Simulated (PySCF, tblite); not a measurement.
Isomers of C8H14N2, one GFN2-xTB conformer each. Single-point energies are computed at PBE0/pcSseg-1 (PySCF, gas phase, no added dispersion term), electronic only.

**Question.** Rank them by PBE0/pcSseg-1 energy, lowest first (kcal/mol).
A. `[CH2:1]=[CH:2][CH2:3][N:4]1[CH2:5][CH2:6][CH2:7][N:8]1[CH:9]=[CH2:10]` with C1–C2–C3–N4 138°, C2–C3–N4–C5 -71°, C7–N8–C9–C10 -26°, C3–N4–C5–C6 -86°, N4–C5–C6–C7 -32°, C5–C6–C7–N8 18°, C6–C7–N8–C9 -143°
B. `[CH3:1][CH2:2][CH2:3][CH2:4][n:5]1[cH:6][cH:7][c:8]([CH3:9])[n:10]1` with C1–C2–C3–C4 180°, C2–C3–C4–N5 179°, C3–C4–N5–C6 82°
C. `[CH2:1]=[CH:2][C@@H:3]1[CH2:4][NH:5][N:6]=[C:7]1[CH:8]([CH3:9])[CH3:10]` with C1–C2–C3–C4 -138°, N6–C7–C8–C9 -77°, C2–C3–C4–N5 -131°, C3–C4–N5–N6 15°, C4–N5–N6–C7 -12°, C2–C3–C7–N6 127°
D. `[CH2:1]=[CH:2][CH2:3][N:4](/[N:5]=[CH:6]\[CH3:7])[CH:8]1[CH2:9][CH2:10]1` with C1–C2–C3–N4 -121°, C2–C3–N4–N5 -92°, C3–N4–N5–C6 163°, C3–N4–C8–C9 63°
E. `Cc1cnn(C(C)(C)C)c1`
F. `[CH3:1][CH2:2][C:3]1=[N:4][N:5]([CH:6]2[CH2:7][CH2:8]2)[CH2:9][CH2:10]1` with C1–C2–C3–N4 112°, N4–N5–C6–C7 -133°, C3–N4–N5–C6 -151°, N5–C6–C7–C8 108°, N4–N5–C9–C10 14°, N5–C9–C10–C3 -12°
G. `[CH3:1][c:2]1[cH:3][n:4][n:5]([CH3:6])[c:7]1[CH:8]([CH3:9])[CH3:10]` with N5–C7–C8–C9 -105°
H. `[CH:1]#[C:2][CH2:3][N:4]([CH3:5])/[N:6]=[C:7](\[CH3:8])[CH2:9][CH3:10]` with C2–C3–N4–C5 -77°, C3–N4–N6–C7 17°, N6–C7–C9–C10 107°

**Answer.** E (0.0), B (0.1), G (1.7), C (34.1), F (35.9), A (55.0), D (69.8), H (80.0).

As drawn, the lowest has an aromatic ring, which the highest lacks; the highest has a C≡C bond and a C=N bond, which the lowest lacks. Neighbours under 2.5 kcal/mol apart (Cc1cnn(C(C)(C)C)c1 and CCCCn1ccc(C)n1; CCCCn1ccc(C)n1 and Cc1cnn(C)c1C(C)C; C=C[C@@H]1CNN=C1C(C)C and CCC1=NN(C2CC2)CC1) can change places with a better method, another conformer or zero-point energy. GFN2-xTB itself gives, in the same order: 0.0, 3.7, 1.7, 39.6, 30.8, 52.2, 66.4, 71.3. Both levels put the same isomer lowest; measured from each level's own lowest isomer, the values differ by up to 8.7 kcal/mol (C#CCN(C)/N=C(\C)CC: 71.3 against 80.0).

**Question.** Which frontier levels, dipoles and rotational constants go with these structures?

**Answer.** 
```
               SMILES  HOMO (eV, PBE0/pcSseg-1)  LUMO (eV)  dipole (D)       A, B, C (MHz)
   Cc1cnn(C(C)(C)C)c1                     -6.61       0.82        2.14  2778, 884.4, 791.1
       CCCCn1ccc(C)n1                     -6.69       0.73        2.05  3681, 548.2, 521.4
     Cc1cnn(C)c1C(C)C                     -6.38       0.76        2.65   1672, 1298, 868.6
C=C[C@@H]1CNN=C1C(C)C                     -5.84      -0.15        2.01   1546, 1243, 809.1
    CCC1=NN(C2CC2)CC1                     -5.60       0.58        1.87  3181, 727.0, 639.8
       C=CCN1CCCN1C=C                     -5.48       0.18        2.25  2529, 830.8, 690.9
   C=CCN(/N=C\C)C1CC1                     -5.86       0.26        1.93  1855, 988.5, 740.5
   C#CCN(C)/N=C(\C)CC                     -5.75       0.57        1.31  1836, 861.2, 733.3
```

**Question.** What happens when harmonic zero-point energies from GFN2-xTB frequencies are added?

**Answer.** 
```csv
SMILES,ZPE (kcal/mol),electronic (kcal/mol),with ZPE (kcal/mol)
Cc1cnn(C(C)(C)C)c1,130.1,0.0,0.0
CCCCn1ccc(C)n1,130.7,0.1,0.7
Cc1cnn(C)c1C(C)C,130.4,1.7,2.0
C=C[C@@H]1CNN=C1C(C)C,129.7,34.1,33.7
CCC1=NN(C2CC2)CC1,130.3,35.9,36.2
C=CCN1CCCN1C=C,129.1,55.0,54.0
C=CCN(/N=C\C)C1CC1,128.2,69.8,67.9
C#CCN(C)/N=C(\C)CC,127.5,80.0,77.4
```

The zero-point energies span 3.2 kcal/mol. The order is unchanged.

Wall times with 24 atoms in the input, where recorded: PBE0/pcSseg-1 NMR shielding in PySCF (8 runs), 40 s to 3 min each. They ran on one thread of various Arm Neoverse and Intel Xeon processors (where recorded). Some hosts were shared with other jobs.
